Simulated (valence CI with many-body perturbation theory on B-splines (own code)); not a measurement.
**Energy levels of Cm XV**

Level of theory: configuration interaction combined with many-body perturbation theory (CI+MBPT): four valence electrons over a frozen Dirac-Fock core [Xe] 4f14 5d10, radial functions for each j: 7 s, 7 p, 7 d, 7 f, 4 g, 2 h, with the one-electron correlation potential Σ1, the two-electron term Σ2, the three-electron term Σ3, Breit, model QED; selected CI, second order for the rest, scaled by the run's own slope (own B-spline code, finite nucleus).

No measured spectrum was set against this ion. As an estimate, terms of the open shell hold to a few per cent of their energy, and close levels can change places; configurations with another count of f electrons can be misplaced by thousands of cm⁻¹. Among the levels kept, up to 290 cm⁻¹ of a level comes from second order outside the variational space, and about a tenth of that is noise between levels of different J, which matters for small intervals.

Levels 1 to 45 of 210, with energies above the lowest level, (6s^2 6p1/2^2) J=0. "Leading %" is the weight of the configuration and term that name the level; weights of strongly mixed levels are sums over their largest components and can fall short. In the jj column 3d3/2^4 stands for four electrons in 3d with j = 3/2. Lifetimes count E1, E2, E3, M1 and M2 decay at the calculated energies, and are blank where another channel may lead or the interval is too uncertain; long ones can be off by a factor of two.

```tsv
No.	Configuration	Term	J	E (cm⁻¹)	Leading %	g	Second component	Lifetime	Leading jj
1	6s2.6p2	3P	0	0	70		28 % 6s2.6p2 1S		6s^2 6p1/2^2 (98 %)
2	5f.6s2.6p	3G	3	48385	71	0.829	21 % 5f.6s2.6p 1F		5f5/2 6s^2 6p1/2 (99 %)
3	5f.6s2.6p	3F	2	56492	49	0.867	28 % 5f.6s2.6p 1D	88.4 ms	5f5/2 6s^2 6p1/2 (97 %)
4	5f.6s2.6p	3D	3	68523	49	1.188	32 % 5f.6s2.6p 3F	41.0 ms	5f7/2 6s^2 6p1/2 (98 %)
5	5f.6s2.6p	3G	4	70899	42	1.089	28 % 5f.6s2.6p 1G	7.42 ms	5f7/2 6s^2 6p1/2 (96 %)
6	5f2.6s2	3H	4	114070	87	0.825	11 % 5f2.6s2 1G	13.0 ms	5f5/2^2 6s^2 (95 %)
7	5f2.6s2	3F	2	122840	81	0.731	15 % 5f2.6s2 1D	12.2 ms	5f5/2^2 6s^2 (87 %)
8	5f2.6s2	3H	5	127990	99	1.032		12.4 ms	5f5/2 5f7/2 6s^2 (99 %)
9	5f2.6s2	3F	3	133740	98	1.083			5f5/2 5f7/2 6s^2 (98 %)
10	5f2.6s2	1G	4	134580	44	1.092	44 % 5f2.6s2 3F	4.07 ms	5f5/2 5f7/2 6s^2 (94 %)
11	5f2.6s2	3H	6	139370	88	1.147	11 % 5f2.6s2 1I	23.8 ms	5f7/2^2 6s^2 (55 %)
12	5f2.6s2	1D	2	145700	45	1.130	34 % 5f2.6s2 3P	2.49 ms	5f5/2 5f7/2 6s^2 (78 %)
13	5f2.6s2	3P	0	147290	89		9 % 5f2.6s2 1S		5f5/2^2 6s^2 (82 %)
14	5f2.6s2	3F	4	149490	54	1.131	42 % 5f2.6s2 1G	2.62 ms	5f7/2^2 6s^2 (98 %)
15	5f2.6s2	3P	1	150710	80	1.500	18 % 6s2.6p2 3P	101 μs	5f5/2 5f7/2 6s^2 (80 %)
16	5f2.6s2	1I	6	156680	88	1.017	11 % 5f2.6s2 3H	8.49 ms	5f5/2 5f7/2 6s^2 (55 %)
17	5f2.6s2	3P	2	165070	63	1.310	32 % 5f2.6s2 1D	3.63 ms	5f7/2^2 6s^2 (89 %)
18	6s2.6p2	3P	1	167380	81	1.500	18 % 5f2.6s2 3P	22.3 μs	6s^2 6p1/2 6p3/2 (81 %)
19	6s2.6p2	1D	2	175070	56	1.161	33 % 6s2.6p2 3P	94.9 μs	6s^2 6p1/2 6p3/2 (88 %)
20	5f2.6s2	1S	0	197220	88		9 % 5f2.6s2 3P		5f7/2^2 6s^2 (82 %)
21	5f.6s2.6p	3F	3	219390	41	0.973	31 % 5f.6s2.6p 1F	18.8 μs	5f5/2 6s^2 6p3/2 (97 %)
22	5f.6s2.6p	3D	2	228050	47	0.940	42 % 5f.6s2.6p 3F	18.1 μs	5f5/2 6s^2 6p3/2 (96 %)
23	5f.6s2.6p	3G	4	228500	53	1.112	34 % 5f.6s2.6p 3F	18.2 μs	5f5/2 6s^2 6p3/2 (75 %)
24	5f.6s2.6p	3D	1	233510	99	0.497		16.9 μs	5f5/2 6s^2 6p3/2 (99 %)
25	5f.6s2.6p	3D	3	239870	47	1.173	31 % 5f.6s2.6p 1F	18.2 μs	5f7/2 6s^2 6p3/2 (97 %)
26	5f.6s2.6p	3G	5	240940	99	1.199		18.5 μs	5f7/2 6s^2 6p3/2 (99 %)
27	5f.6s2.6p	1G	4	244640	59	1.094	37 % 5f.6s2.6p 3F	17.8 μs	5f7/2 6s^2 6p3/2 (74 %)
28	5f.6s2.6p	1D	2	256770	61	1.047	30 % 5f.6s2.6p 3D	15.7 μs	5f7/2 6s^2 6p3/2 (95 %)
29	5f.6s.6p2	5G°	2	259570	40	0.615	36 % 5f.6s.6p2 3F°	309 ps	5f5/2 6s 6p1/2^2 (93 %)
30	5f.6s.6p2	3F°	3	263900	27	1.095	21 % 5f.6s.6p2 5G°	295 ps	5f5/2 6s 6p1/2^2 (86 %)
31	5f.6s.6p2	3F°	4	279720	32	1.278	22 % 5f.6s.6p2 5D°	305 ps	5f7/2 6s 6p1/2^2 (92 %)
32	5f.6s.6p2	3G°	3	289920	31	0.989	22 % 5f.6s.6p2 1F°	238 ps	5f7/2 6s 6p1/2^2 (84 %)
33	5f2.6s.6p	5I°	4	295690	62	0.700	21 % 5f2.6s.6p 3H°	2.75 ns	5f5/2^2 6s 6p1/2 (94 %)
34	5f2.6s.6p	5G°	2	306830	59	0.554	17 % 5f2.6s.6p 3F°	4.42 ns	5f5/2^2 6s 6p1/2 (81 %)
35	5f2.6s.6p	5I°	5	308500	54	0.958	15 % 5f2.6s.6p 5H°	974 ps	5f5/2^2 6s 6p1/2 (57 %)
36	5f2.6s.6p	5G°	3	315910	53	1.014	20 % 5f2.6s.6p 5F°	1.69 ns	5f5/2 5f7/2 6s 6p1/2 (67 %)
37	5f2.6s.6p	5H°	3	317280	48	0.663	33 % 5f2.6s.6p 3G°	554 ps	5f5/2^2 6s 6p1/2 (78 %)
38	5f2.6s.6p	3G°	4	318770	28	1.019	24 % 5f2.6s.6p 5H°	837 ps	5f5/2 5f7/2 6s 6p1/2 (69 %)
39	5f2.6s.6p	3G°	5	319460	21	1.101	19 % 5f2.6s.6p 5G°	982 ps	5f5/2 5f7/2 6s 6p1/2 (66 %)
40	5f2.6s.6p	3G°	4	320840	21	1.106	14 % 5f2.6s.6p 5G°	1.04 ns	5f5/2^2 6s 6p1/2 (47 %)
41	5f2.6s.6p	5F°	1	321470	44	0.368	40 % 5f2.6s.6p 3D°	467 ps	5f5/2^2 6s 6p1/2 (76 %)
42	5f2.6s.6p	3D°	2	322710	28	1.065	23 % 5f2.6s.6p 5F°	578 ps	5f5/2^2 6s 6p1/2 (75 %)
43	5f2.6s.6p	5I°	6	323430	38	1.125	32 % 5f2.6s.6p 5H°	1.28 ns	5f5/2 5f7/2 6s 6p1/2 (72 %)
44	5f2.6s.6p	3D°	3	327170	22	1.204	20 % 5f2.6s.6p 5D°	569 ps	5f5/2^2 6s 6p1/2 (53 %)
45	5f2.6s.6p	3D°	2	331300	22	1.306	13 % 5f2.6s.6p 5P°	2.24 ns	5f5/2 5f7/2 6s 6p1/2 (75 %)
```

Where two levels of one J and parity lie close, their mixing, g and order are uncertain.

The ionisation energy to 6s2.6p 2P°_1/2 of the next ion comes out as 250.36 eV (NIST: 253 ± 12 eV (theoretical)). All 210 levels together are meant to be complete up to 490310 cm⁻¹.

The run behind this took 4.7 min of wall time on one thread of Intel Xeon at 2.3 GHz. The host was shared with other jobs.
